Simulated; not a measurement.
A trace of molecular dynamics of C3H7FOSSi (14 atoms, charge 0, multiplicity 1).

The calculation used an electronic-structure code, RKS PBE-D4/STO-3G.

```yaml
ensemble: NVT, Langevin thermostat
set_temperature: 700 K
friction: 0.02 /fs
seed: 508490
```

```tsv
time (fs)	T (K)	potential energy less start (eV)
0.0	650	0.000
8.0	7333	9.521
16.0	13254	21.442
24.0	4401097	127.493
32.0	12486188	51.066
40.0	9080178	53.808
48.0	6597583	53.111
56.0	4796974	54.143
64.0	3486379	56.398
72.0	2534365	56.689
80.0	1852307	57.910
88.0	1344955	56.838
96.0	975967	56.005
104.0	717611	52.707
112.0	531754	52.416
120.0	446835	59.055
128.0	322314	62.971
136.0	234064	65.068
144.0	172390	65.018
152.0	127160	66.039
160.0	94230	65.065
```

Problem. Can this run be trusted? Judge the integration.

Solution. The temperature shot up to 1.5e+07 K, far beyond the bath's, so the integration failed: the time step of 4 fs is too long for the fastest motions that this run met, and the later frames carry no physical meaning.

Run time: 8.4 min on 1 thread of Arm Neoverse V1 (shared host), peak memory 0.086 GiB.
